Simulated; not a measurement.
`[CH3][Ta]([CH3])(=[O])[F]` + `[NH2][Mo]([NH2])(=[O])=[O]` → `[CH3][Ta]([NH2])(=[O])[F]` + `[CH3][Mo]([NH2])(=[O])=[O]`  (redistribution)

Calculated with an electronic-structure code (gas phase, PBE0-D4/def2-TZVP geometries, no zero-point term in ΔE). CCSD(T)/CBS is the MP2 limit (def2-TZVPP, def2-QZVPP) plus CCSD(T) − MP2 in def2-TZVPP, frozen cores. DFT in def2-TZVPP. def2 core potentials past Kr. For Mo, Ta outer-core shells are correlated without core-valence functions, which leaves a few kJ/mol of doubt a bond. One conformer a species, not always the lowest.

| species | r2SCAN0 energy (Eh) |
| --- | --- |
| `[CH3][Ta]([CH3])(=[O])[F]` | -311.98826 |
| `[NH2][Mo]([NH2])(=[O])=[O]` | -330.64064 |
| `[CH3][Ta]([NH2])(=[O])[F]` | -328.07700 |
| `[CH3][Mo]([NH2])(=[O])=[O]` | -314.56959 |

**Question.** Work out ΔE.

**Answer.** ΔE = (-328.07700) + (-314.56959) − (-311.98826) − (-330.64064) = -0.01769 Eh = -11.1 kcal/mol. CCSD(T)/CBS gives -12.8 kcal/mol.

Largest T1 diagnostic among the species: 0.025, so the coupled-cluster value is less sure than usual.

From BLYP to BHLYP (50 % exact exchange), in def2-TZVPP and without D4, ΔE moves by −1.2 kcal/mol. At CCSD(T), def2-SVP lies −1.4 kcal/mol from the extrapolated value and def2-TZVPP −0.0 kcal/mol. Leaving LDA and LC-ωPBE aside and taking each functional with its dispersion term where it has one, the values, not all of them listed here, spread over 1.6 kcal/mol, from ωB97M-V to revPBE-D4.

Wall times of runs on species here (9 to 11 atoms): revPBE-D4/def2-TZVPP single point (4 runs), 1.4 to 2.1 s each; PBE0-D4/def2-TZVPP single point (4 runs), 1.9 to 2.7 s each; MP2/def2-QZVPP single point (4 runs), 12 to 21 s each; CCSD(T)/def2-TZVPP single point (4 runs), 2.4 to 5.1 min each. They ran on 4 threads of various AMD EPYC, Arm Neoverse and Intel Xeon processors (where recorded). Some hosts were shared with other jobs. The program was a development build.
